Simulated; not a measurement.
The gradient vanishes at this geometry of [NbH6]−.

```xyz
7

Nb     0.0000     0.0000     0.0000
H      0.0000     0.0000     1.8877
H      0.0000     0.0000    -1.8877
H      1.8877     0.0000     0.0000
H      0.0000     1.8877     0.0000
H     -1.8877     0.0000     0.0000
H      0.0000    -1.8877     0.0000
```
Charge -1, spin multiplicity 1.

A frequency calculation with PBE-D3(BJ)/def2-TZVPD with def2 ECPs, restricted follows. What does it show?

Saddle of order 6, 1745i, 1745i, 1745i, 1405i cm⁻¹. Modes (cm⁻¹): 1745i, 1745i, 1745i, 1405i, 1405i, 1405i (the lowest ones). The lowest imaginary mode moves mainly H2, H3, H7, H5. Stepping along it and relaxing lowers the energy by 2.26 eV: the bonds are kept, in a shape that is six-coordinate with largest angles of 180° and 124° (that point against this one: H–Nb 1.79/1.88 against 1.89 Å; sorted bond angles differing by up to 56°), and the point group is then D2d (saddle of order 2, 420i, 420i cm⁻¹). Further pushes lead 0.81 eV lower still, to a minimum (same bonds, six-coordinate with largest angles of 123° and 123°; C5v). The finite-difference Hessian keeps the D3 coordination weights fixed. Another start of this set ends 0.013 eV lower than the final point (six-coordinate with largest angles of 124° and 124°; that end against this one: H–Nb 1.76/1.83 against 1.78/1.86 Å; sorted bond angles differing by up to 41°; C3v).
